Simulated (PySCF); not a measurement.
Spinor energies of Rf(88+) (rutherfordium, charge +88)

Start: [Ne] 3s2 3p4; 3p1/2 filled at m_j = -1/2, +1/2; 3p3/2 filled at m_j = +1/2, +3/2. Calculated with PySCF 2.14 in an even-tempered Gaussian basis (17 s from 40 bohr⁻², ratio 2.4; 15 p from 52 bohr⁻², ratio 2.4; 4 d from 170 bohr⁻², ratio 2.6; 4 f from 260 bohr⁻², ratio 2.6): generalised Hartree-Fock with the X2C-1e Hamiltonian and a Gaussian nucleus; one run each with spin-orbit coupling (SO) switched off, then screened by Boettger's factors.

```
spinor shell  electrons  ε, spin-free (eV)  ε, screened SO (eV)  weight of nominal j (screened SO)  rms radius, screened SO (bohr)
       1s1/2          2          -166841.5            -166645.8                              1.000                          0.0125
       2s1/2          2           -39782.9             -39715.3                              1.000                          0.0503
       2p1/2          2           -33272.9             -38812.2                              1.000                          0.0415
       3s1/2          2           -15736.9             -15714.8                              1.000                           0.124
       3p1/2          2           -13900.5             -15374.5                              1.000                           0.116
       3p3/2          2           -13900.5             -13401.2                              1.000                           0.134
```

Q: Where does 2p3/2 lie, and what is the 2p spin-orbit splitting (screened SO)?

A: At -31496.4 eV, 7315.8 eV above 2p1/2.

```json
{"quantity": "E (hartree)", "spin-free": "-27529.83833", "screened SO": "-27761.86821"}
{"quantity": "M_J", "spin-free": "2", "screened SO": "2"}
{"quantity": "⟨J²⟩", "spin-free": "6.000", "screened SO": "6.000"}
{"quantity": "⟨L²⟩", "spin-free": "2.000", "screened SO": "3.499"}
{"quantity": "⟨S²⟩", "spin-free": "2.000", "screened SO": "1.528"}
```

Each row is a mean over spinors that exchange with the open shell spreads, by up to 57.903 eV (3s1/2).

Breit and QED terms are absent; they matter most for the inner s and p1/2 levels.

Densities and radii are taken from the X2C orbitals without a picture-change correction, which distorts them close to the nucleus.

Without spin-orbit coupling the j labels of p, d and f shells carry no meaning; the spin-free column gives the mean over the occupied spinors of each nl shell.

Of two timed runs behind this, the shorter took 5 s of wall time and the longer 9.7 s, on one thread of Arm Neoverse V1. The hosts were shared with other jobs. Work shared with other runs, such as the integrals, isn't counted.
